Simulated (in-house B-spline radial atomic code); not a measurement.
Spin-orbit splittings of orbital energies (j = l + 1/2 less j = l - 1/2) and ratios of mean radii (lower j over upper j) along the 62-electron series, configuration [Kr] 4d10 4f14 5s2. Computed with a B-spline radial code for spherical atoms: Dirac-Hartree-Fock, average of the configuration, finite nuclei.

For ions that NIST doesn't list, the configuration is carried over from the isoelectronic series.

```
  ion    Z  splitting of 4d (eV)  radius ratio of 4d  splitting of 4f (eV)  radius ratio of 4f  splitting of 3p (eV)  radius ratio of 3p
Db43+  105                92.548             0.96444                26.708             0.98251               1829.77             0.83835
Sg44+  106                97.341             0.96382                28.236              0.9822               1930.42             0.83426
Bh45+  107                102.32              0.9632                29.826             0.98188               2036.38             0.83006
Hs46+  108                107.49             0.96256                31.481             0.98156               2147.96             0.82576
Mt47+  109                112.86             0.96192                33.201             0.98123               2265.35             0.82136
Ds48+  110                118.44             0.96127                34.989              0.9809               2389.04             0.81684
Rg49+  111                124.22              0.9606                36.845             0.98056               2519.47             0.81219
Cn50+  112                130.21             0.95993                38.773             0.98022               2656.89             0.80743
Fl52+  114                142.86             0.95857                42.845             0.97952               2954.69             0.79752
Mc53+  115                149.52             0.95787                44.994             0.97917                3116.1             0.79235
Lv54+  116                156.42             0.95716                 47.22             0.97881               3286.42             0.78705
Ts55+  117                163.56             0.95645                49.524             0.97844               3466.41              0.7816
Og56+  118                170.94             0.95572                51.909             0.97807               3656.65             0.77599
```

Question: With what power of Z does the column «splitting of 3p (eV)» change over this range?

Answer: A fit of the logarithm of its size against log Z from Z = 105 to 118 has slope 5.93. An unscreened hydrogenic electron would give 4 at low Z; screening makes the apparent power larger near the neutral end, and relativity raises it again at high Z.

Time and hardware: 13 timed runs behind this took 0.63 to 1.9 s of wall time each (median 0.86 s), on one thread (processor not recorded).
